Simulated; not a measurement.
Am, 95 electrons, occupied as [Rn] 5f7 7s2 (the NIST ground configuration). All-electron calculation, non-relativistic Kohn-Sham, PBE, spin-polarised, spherical densities, point nucleus; open shells are filled with parallel spins first (spin-orbit coupling, left out, can overturn this in heavy ions); relativity is left out, which matters for an element this heavy. Program: a radial shooting solver on a logarithmic mesh with Libxc functionals.

Unscreened Slater integrals over Kohn-Sham orbitals (hartree). They are taken over the spin-up orbitals.

integral       value
F0(7s,7s)    0.19089
F0(7s,5f)    0.24582
G3(7s,5f)  0.0084105
F0(7s,6p)    0.23872
G1(7s,6p)   0.014044
F0(7s,6s)    0.24110
G0(7s,6s)  0.0079652
F0(5f,5f)    0.76721
F2(5f,5f)    0.38068
F4(5f,5f)    0.24818
F6(5f,5f)    0.18205
F0(5f,6p)    0.56903
F2(5f,6p)    0.23680
G2(5f,6p)    0.14061
G4(5f,6p)    0.10568
F0(5f,6s)    0.62104
G3(5f,6s)    0.15283
F0(6p,6p)    0.49211
F2(6p,6p)    0.26892
F0(6p,6s)    0.52031
G1(6p,6s)    0.35665
F0(6s,6s)    0.55534

Derived for the open shells (J is the average intra-shell exchange parameter used in DFT+U). 5f: F4/F2 = 0.652, F6/F2 = 0.478, J = (286 F2 + 195 F4 + 250 F6)/6435 = 0.03151 hartree.

The calculation behind this took 1.2 s of wall time on one thread (processor not recorded).
